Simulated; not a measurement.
Initial-state core-level shifts of the thorium ion Th+ when its valence configuration changes from [Rn] 6d1 7s2. Calculated with a radial shooting solver on a logarithmic mesh with Libxc functionals: scalar-relativistic Kohn-Sham, PBEsol, spin-unpolarised, spherical densities, point nucleus. Shifts are changes of the shell-averaged eigenvalues in eV (positive: less bound).

valence               2s       4p       4d      6s
5f0.5 6d0.5 7s2   +2.345   +2.482   +2.481  +1.454
5f2 6d1          +10.295  +10.725  +10.725  +7.526
5f3              +12.153  +12.742  +12.743  +8.753
6d1.5 7s1.5       +0.782   +0.766   +0.767  +0.721
5f1.5 6d0.5 7s1   +7.749   +8.103   +8.102  +5.416
7s2 7p1           -2.965   -2.932   -2.932  -2.760
5f0.5 7s2 7p0.5   +0.913   +1.067   +1.065  +0.093
5f1 6d1 7s1       +5.876   +6.114   +6.113  +4.168
6d1 7s1.5 7p0.5   -0.664   -0.666   -0.666  -0.647

Time and hardware: 10 timed runs behind this took 0.21 to 0.26 s of wall time each (median 0.22 s), on one thread (processor not recorded).
